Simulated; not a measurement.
A set of 12 reactions (hydrolysis), with CCSD(T)/CBS values in kJ/mol:

```csv
reaction,ΔE
`CCC(F)Cl` + H₂O → `OC(F)Cl` + `CC`,25.1
`[CH3][GeH2][NH][SiH3]` + H₂O → `[OH][GeH2][NH][SiH3]` + CH₄,-51.4
`Cc1ccc(C(=O)Cl)cc1` + H₂O → `Cc1ccc(C(=O)O)cc1` + HCl,-38.0
`CO[SiH](N)S` + H₂O → `CO[SiH](N)O` + H₂S,-44.4
`C=N[SiH](C)F` + H₂O → `C=N[SiH](C)O` + H–F,46.6
`F[SiH](F)N[SiH2]Cl` + H₂O → `O[SiH2]N[SiH](F)F` + HCl,-1.0
`C[O][Mo]([OH])([F])([F])([F])[O]C` + H₂O → `C[O][Mo]([OH])([OH])([F])([F])[O]C` + H–F,48.2
`[CH3][Al]([F])[CH2]N` + H₂O → `[CH3][Al]([OH])[F]` + CH₃NH₂,-167.5
`FC(F)C(F)(C(F)F)C(F)(F)F` + H₂O → `OC(F)(C(F)F)C(F)F` + `FC(F)F`,-15.5
`C[NH][Ga]([F])[Cl]` + H₂O → `[OH][Ga]([F])[Cl]` + CH₃NH₂,-1.5
`[CH3][GeH2][CH2]O` + H₂O → `O[CH2][GeH2][OH]` + CH₄,-40.9
`C=C(N)OCF` + H₂O → `C=C(O)OCF` + NH₃,14.5
```

Computed with an electronic-structure code on PBE0-D4/def2-TZVP structures; ΔE is electronic, products minus reactants. CCSD(T)/CBS is the MP2 limit (def2-TZVPP, def2-QZVPP) plus CCSD(T) − MP2 in def2-TZVPP, frozen cores. This one scheme is used for every species. DFT in def2-TZVPP. B3LYP here is the variant with VWN-RPA as its local correlation; programs differ in this. Elements past krypton have def2 core potentials. For Ga, Ge, Mo outer-core shells are correlated without core-valence functions, which leaves a few kJ/mol of doubt a bond. Scalar relativity is left out up to krypton. One conformer a species, not always the lowest.

(1) Give the mean, mean absolute and largest difference (level minus CCSD(T)/CBS, kJ/mol) for: PBE-D4, r2SCAN-D4, PBE0-D4, B3LYP-D4, ωB97X-V, B2PLYP, PBE, r2SCAN, PBE0, B3LYP, MP2/def2-TZVPP, CCSD(T)/def2-TZVPP, HF/CBS(def2), MP2/CBS(def2). (Estimate.)

The largest T1 diagnostic in the set is 0.024, for `C[O][Mo]([OH])([OH])([F])([F])[O]C` (customary mark 0.02).

CCSD(T)/CBS is a level of theory with its own doubt, and the functionals carry their triple-zeta basis error, so these figures describe this set and don't rank the functionals.

## Answers

(1) Computed: 
| level | mean | mean absolute | largest |
| --- | --- | --- | --- |
| PBE-D4 | -0.2 | 6.5 | -17.3 |
| r2SCAN-D4 | -4.0 | 5.9 | -17.2 |
| PBE0-D4 | -1.2 | 5.0 | -13.5 |
| B3LYP-D4 | -4.2 | 5.5 | -15.1 |
| ωB97X-V | -4.7 | 6.7 | -13.2 |
| B2PLYP | -6.8 | 8.2 | -14.4 |
| PBE | -2.7 | 7.4 | -21.4 |
| r2SCAN | -4.7 | 6.9 | -18.5 |
| PBE0 | -3.4 | 6.1 | -17.1 |
| B3LYP | -8.0 | 10.9 | -21.5 |
| MP2/def2-TZVPP | -2.4 | 2.8 | -6.2 |
| CCSD(T)/def2-TZVPP | -3.9 | 3.9 | -6.2 |
| HF/CBS(def2) | -14.3 | 18.9 | -29.4 |
| MP2/CBS(def2) | 1.5 | 2.9 | 8.5 |

Wall-clock times of runs on species here (2 to 18 atoms): PBE-D4/def2-TZVPP single point (33 runs), 0.2 to 14 s each on 2 to 5 threads, plus one NVIDIA H100 GPU for 6 of the runs; B3LYP-D4/def2-TZVPP single point (33 runs), 0.25 to 18 s each on 2 to 5 threads, plus one NVIDIA H100 GPU for 6 of the runs; MP2/def2-QZVPP single point (25 runs), 4.9 to 39 s each on 2 to 5 threads, plus one NVIDIA H100 GPU for 6 of the runs; PBE0-D4/def2-TZVP vibrational analysis (27 runs), 0.8 s to 4.4 min each on 2 to 5 threads, plus one NVIDIA H100 GPU for 3 of the runs. They ran on various AMD EPYC, Arm Neoverse and Intel Xeon processors (where recorded). Some hosts and some GPUs were shared, and the program was a development build.
